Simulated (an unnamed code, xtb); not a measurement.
# Two structures of CH5NbO4

Structure I is a singlet given by its coordinates and structure II is a singlet given by its coordinates. Both are isolated molecules in the gas phase, relaxed with PBE0-D4/def2-SVP.

I (Å):

```xyz
11

C    -1.0819   -0.6384   -1.2540
Nb    0.5072    0.2302   -0.1660
O    -1.1772   -0.7700    0.1126
O     1.8721   -0.7660   -0.4070
O     0.6513    2.1182   -0.4602
O     0.2590   -0.1254    2.0149
H    -0.5141   -0.7216    1.9748
H    -0.9149   -1.5718   -1.8155
H     0.9713   -0.5910    2.4718
H     1.3213    2.7520   -0.7288
H    -1.8289    0.0266   -1.7220
```

Close contacts (Å): C1–Nb2 2.11, C1–O3 1.38, Nb2–O3 1.98, Nb2–O4 1.71, Nb2–O5 1.92, Nb2–O6 2.22, C1–H8 1.10, C1–H11 1.10, Nb2–H7 2.56, Nb2–H8 2.83, Nb2–H9 2.80, Nb2–H10 2.71, Nb2–H11 2.81, O5–H10 0.96, O6–H7 0.98, O6–H9 0.97.

II (Å):

| atom | x (Å) | y (Å) | z (Å) |
| --- | --- | --- | --- |
| C | -0.4402 | -0.9460 | 1.8343 |
| Nb | 0.4048 | 0.3372 | -0.8974 |
| O | -0.5067 | -0.2141 | 0.6507 |
| O | 1.9890 | -0.2714 | -0.8391 |
| O | 0.4451 | 2.2354 | -0.9406 |
| O | -0.4207 | -0.3668 | -2.4611 |
| H | 0.5637 | -1.3793 | 1.9861 |
| H | -1.1761 | -1.7672 | 1.8146 |
| H | -0.6749 | -0.2956 | 2.6934 |
| H | 1.1735 | 2.8623 | -0.9707 |
| H | -1.2921 | -0.2520 | -2.8498 |

Close contacts (Å): C1–O3 1.39, Nb2–O3 1.88, Nb2–O4 1.70, Nb2–O5 1.90, Nb2–O6 1.90, C1–H7 1.10, C1–H8 1.10, C1–H9 1.10, Nb2–H10 2.64, Nb2–H11 2.65, O5–H10 0.96, O6–H11 0.96.

Problem. Estimate which is lower in electronic energy at CCSD(T)/def2-SVP + ΔMP2/def2-TZVPP, and by roughly how much.

Solution. The CCSD(T)/def2-SVP + ΔMP2/def2-TZVPP calculation puts structure II lower, by 1.512 eV.

Level by level:

```json
{"level": "PBE0-D4/def2-SVP", "geometry": "PBE0-D4/def2-SVP", "E(II) − E(I) (eV)": "−1.679", "departure from the last row (eV)": "−0.167", "job, with rough time for the two": "optimisation, 89 s"}
{"level": "HF/def2-SVP", "geometry": "PBE0-D4/def2-SVP", "E(II) − E(I) (eV)": "−2.021", "departure from the last row (eV)": "−0.509", "job, with rough time for the two": "part of the CCSD(T) run"}
{"level": "MP2/def2-SVP", "geometry": "PBE0-D4/def2-SVP", "E(II) − E(I) (eV)": "−1.609", "departure from the last row (eV)": "−0.097", "job, with rough time for the two": "part of the CCSD(T) run"}
{"level": "CCSD(T)/def2-SVP", "geometry": "PBE0-D4/def2-SVP", "E(II) − E(I) (eV)": "−1.616", "departure from the last row (eV)": "−0.103", "job, with rough time for the two": "single point"}
{"level": "CCSD(T)/def2-SVP + ΔMP2/def2-TZVPP", "geometry": "PBE0-D4/def2-SVP", "E(II) − E(I) (eV)": "−1.512", "departure from the last row (eV)": "", "job, with rough time for the two": "single point, 2.3 min"}
```

The levels shown agree on the order. The largest departure from CCSD(T)/def2-SVP + ΔMP2/def2-TZVPP is that of HF/def2-SVP, 0.509 eV. Levels run at GFN2-xTB geometries aren't shown. The last row adds to CCSD(T) the change of the MP2 difference between the two basis sets, here +0.103 eV.

With thermal terms from frequencies at re-optimised GFN2-xTB minima (ideal gas, soft modes damped towards free rotors, one conformer each, 298.15 K, 1 atm): the zero-point term adds −0.006 eV; ΔH is −1.508 and ΔG −1.541 eV.

The T1 diagnostic of structures I and II is large, so the coupled-cluster value is less sure. The correlated steps freeze 5 core orbitals. Atoms past krypton carry core potentials in the def2 sets and no spin–orbit term is included. Run with the unnamed code, xtb 6.7.1; the last row on 2 threads of Arm Neoverse V2 on a shared host.

Wall-clock times with 11 atoms in the input: unnamed code (9 runs), 0.57 to 62 s each. They ran on 2 threads of Arm Neoverse V2. The machines were shared, and the unnamed code was a development build.
